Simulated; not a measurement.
Worked example: the barrier

An elementary step of C2H7AlCl2O, closed shell (CH₃AlCl₂ ([CH3][Al]([Cl])[Cl]) + CH₄O ([CH3][OH]) → CH₃AlCl₂O ([CH3][O][Al]([Cl])[Cl]) + CH₄; bonds formed: C2–H5; dative contacts that become bonds: Al1–O6; bonds broken: Al1–C2, H5–O6). “Start” is the structure reached by relaxing down from the saddle towards the reactants; PBE0-D4/def2-TZVP structures. The saddle:

```
atom    x (Å)    y (Å)    z (Å)
 Al1  -1.1530  -0.0446   0.4332
  C2   0.3390  -1.3074   1.1845
 Cl3  -2.1879  -0.8957  -1.1913
 Cl4  -2.2889   0.7916   1.9797
  H5   0.6276  -0.1420   0.3735
  O6   0.2749   0.9084  -0.1392
  C7   0.6695   1.3234  -1.4369
  H8  -0.3796  -2.1374   1.1380
  H9   1.2425  -1.7363   0.7379
 H10   0.5406  -1.0887   2.2334
 H11   0.5135   0.5304  -2.1730
 H12   1.7236   1.6041  -1.4145
 H13   0.0781   2.1942  -1.7252
```

Computed with an electronic-structure code (basis: def2-TZVPP and def2-QZVPP); correlated methods freeze the cores.

Energies in eV:

| quantity | saddle | start |
| --- | --- | --- |
| Hartree–Fock, triple zeta (X = 3) | -35805.33714 | -35806.90551 |
| Hartree–Fock, quadruple zeta (X = 4) | -35806.43689 | -35807.99706 |
| MP2 correlation, X = 3 | -29.38953 | -28.84933 |
| MP2 correlation, X = 4 | -31.81153 | -31.27758 |
| CCSD(T) correlation, X = 3 | -32.27785 | -31.81756 |

Task: Work out the barrier at the basis limit: extrapolate Hartree–Fock as E(X) = E∞ + A exp(−7.88 √X) and the MP2 correlation as E(X) = E∞ + B X^−2.97 (the exponents that Neese and Valeev fitted for def2-TZVPP and QZVPP), then add CCSD(T) − MP2 in triple zeta.

Result: Each step is linear, so take the differences first (saddle − start): Hartree–Fock 1.56837 (X = 3) and 1.56017 (X = 4); MP2 correlation -0.54020 and -0.53395; CCSD(T) correlation -0.46029.
Two points give E∞ = E(4) + w [E(4) − E(3)], with w = 1/(exp(7.88 (2 − √3)) − 1) = 0.1377 for Hartree–Fock and w = 1/((4/3)^2.97 − 1) = 0.7407 for the correlation.
Hartree–Fock: 1.56017 + 0.1377 × (-0.00820) = 1.5590 eV.
MP2 correlation: -0.53395 + 0.7407 × 0.00625 = -0.5293 eV.
CCSD(T) − MP2: -0.46029 − (-0.54020) = 0.0799 eV.
Sum: 1.5590 + (-0.5293) + 0.0799 = 1.1096 eV, or 25.59 kcal/mol. Plain CCSD(T) in triple zeta gives 1.1081 eV, so the larger basis shifts the result by 0.0015 eV.

The T1 diagnostic stays at or below 0.010.

The step is the kind of ligand exchange by which a precursor binds to a hydroxyl group, or is hydrolysed, in atomic layer deposition of oxides.

Labels in which every atom is bracketed show which atoms are joined, not bond orders.

For scale, one of the runs: CCSD(T)/def2-TZVPP, 317 basis functions, launched by `dft run in.yaml --threads 4 --pin off --events-out ev --progress --plain --max-ram 46080MiB --backend cuda --devices 0, --max-vram 37GiB`. The run took 7 s on 4 CPU threads of an AMD EPYC 7R13 and a share of one NVIDIA H100 (shared host), with 0.86 GiB of host memory at its peak.
